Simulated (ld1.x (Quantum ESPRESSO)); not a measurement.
# Varying the PAW potential for thorium

Base potential:

Th, PAW, made with ld1.x (Quantum ESPRESSO) 7.5 (PBE, scalar-relativistic). Core [Xe] 4f14 5d10, reference 5f0 6s2 6p6 6d3 7s1 7p0. Waves: 6s (bound): rcut 2.70, rcutus 3.05 bohr; 7s (bound): rcut 2.70, rcutus 3.05 bohr; 6p (bound): rcut 2.45, rcutus 2.70 bohr; 7p (bound, empty): rcut 2.45, rcutus 2.70 bohr; 6d (bound): rcut 3.90, rcutus 4.50 bohr; 6d channel at 0.2 Ry: rcut 3.90, rcutus 4.50 bohr; 5f (bound, empty): rcut 1.65, rcutus 1.85 bohr; 5f channel at 2.4 Ry: rcut 1.65, rcutus 1.85 bohr. Local part: all-electron potential smoothed inside 2.20 bohr (lloc = -1). Core correction: Bessel-smoothed model core, default radius (core density twice the valence density). Augmentation charge: PSQ, inside the norm-conserving radii.

Cutoffs, loose and tight: the cutoffs (Ry, on a coarse ladder) from which the occupation-weighted sum of valence levels, in a spherical-Bessel basis at the reference potential, stays within 10 and 1 mRy of its value at 400 Ry. They do not see the model core or the augmentation charge, which bear on the density cutoff. Test errors are all-electron minus pseudo excitation energies from the reference, over the configurations 5f0 6s2 6p6 6d2 7s2 7p0; 5f0 6s2 6p6 6d2 7s1 7p0; 5f0 6s2 6p6 6d2 7s0 7p0; 5f0 6s2 6p6 6d2 7s0 7p2; 5f1 6s2 6p6 6d2 7s0 7p0; 5f0 6s2 6p6 6d1 7s2 7p0; 5f1 6s2 6p6 6d1 7s1 7p0. A dash means not determined; rows that change the core or the reference have their own tests.

Cutoffs are not given where the Bessel-basis levels miss the radial ones by over 6 mRy, ghosts where they miss by over 20 mRy; a channel whose overlap is not positive is not tested.

A file whose overlap is not positive is unfit for use, and its test errors describe a broken file.

```tsv
change	outcome	bound ghosts	largest test error (meV)
base	generated, overlap not positive	not determined (overlap not positive)	test run stopped at test 1 of 7 (negative rho)
all radii but the core radius scaled by about 0.81 (s 2.46, p 2.18, d 3.64, f 1.50 bohr, rcut 2.18/1.98/3.16/1.34); local potential all-electron potential smoothed inside 1.78 bohr (lloc = -1)	failed: new_paw_hamiltonian: negative rho	–	–
all radii but the core radius scaled by about 0.87 (s 2.64, p 2.34, d 3.90, f 1.60 bohr, rcut 2.34/2.12/3.38/1.42); local potential all-electron potential smoothed inside 1.90 bohr (lloc = -1)	failed: new_paw_hamiltonian: negative rho	–	–
all radii but the core radius scaled by about 1.12 (s 3.40, p 3.02, d 5.02, f 2.06 bohr, rcut 3.02/2.74/4.36/1.84); local potential all-electron potential smoothed inside 2.46 bohr (lloc = -1)	generated, overlap not positive	not determined (overlap not positive)	test run stopped at test 1 of 7 (negative rho)
all radii but the core radius scaled by about 1.23 (s 3.74, p 3.32, d 5.52, f 2.28 bohr, rcut 3.32/3.02/4.80/2.02); local potential all-electron potential smoothed inside 2.70 bohr (lloc = -1)	generated, overlap not positive	not determined (overlap not positive)	test run stopped at test 1 of 7 (negative rho)
```

What comes out with this change to the base: all radii but the core radius scaled by about 1.37 (s 4.18, p 3.70, d 6.16, f 2.54 bohr, rcut 3.70/3.36/5.34/2.26); local potential all-electron potential smoothed inside 3.02 bohr (lloc = -1)?

outcome: failed: compute_chi: phi_in too large before r_c. Cause: the pseudo-wave handed to the routine for χ is out of range inside the radius.

Reading the sweep of the scale of all radii but the core radius (base = 1) (base included, trends over the rows without a ghost): The generation fails at 0.81, 0.87, 1.37.

Cost: 6 timed runs behind this (3 unconverged or failed) lasted 0.73 to 4.2 s of wall time each (median 2 s), on one thread (processor not recorded).
